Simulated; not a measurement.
Computed with an electronic-structure code on PBE0-D4/def2-TZVP structures; ΔE is electronic, products minus reactants. CCSD(T)/CBS is the MP2 limit (def2-TZVPP, def2-QZVPP) plus CCSD(T) − MP2 in def2-TZVPP, frozen cores. Functionals use def2-TZVPP. Elements past krypton have def2 core potentials. For Te outer-core shells are correlated without core-valence functions, which leaves a few kJ/mol of doubt a bond. One conformer a species, not always the lowest.

Reaction (redistribution): `O[SiH2]C(F)[TeH]` + `N=C([SiH3])Cl` → `N=C([SiH3])[TeH]` + `O[SiH2]C(F)Cl`

```
         level  ΔE (eV)
       ωB97X-V     0.16
MP2/def2-TZVPP     0.16
```

What does CCSD(T)/CBS give? (An estimate is asked.)

The calculation gave: +0.17 eV. The listed levels differ from it by -0.01, -0.01 eV.

Largest T1 diagnostic among the species: 0.013.

In def2-TZVPP, CCSD(T) changes the Hartree–Fock value by +0.05 eV (the triples alone add +0.01 eV) and MP2 changes it by +0.05 eV.

CCSD(T)/CBS has its own doubt, a few kJ/mol and more with outer-core shells, so smaller differences from it don't rank the levels.

Wall times of runs on species here (8 to 10 atoms): PBE0-D4/def2-TZVPP single point (4 runs), 2 to 8.6 s each on 2 to 4 threads; PBE0-D4/def2-TZVP vibrational analysis, 4.1 min on 2 threads. They ran on various AMD EPYC, Arm Neoverse and Intel Xeon processors. The hosts were shared, so the times are rough. The program was a development build.
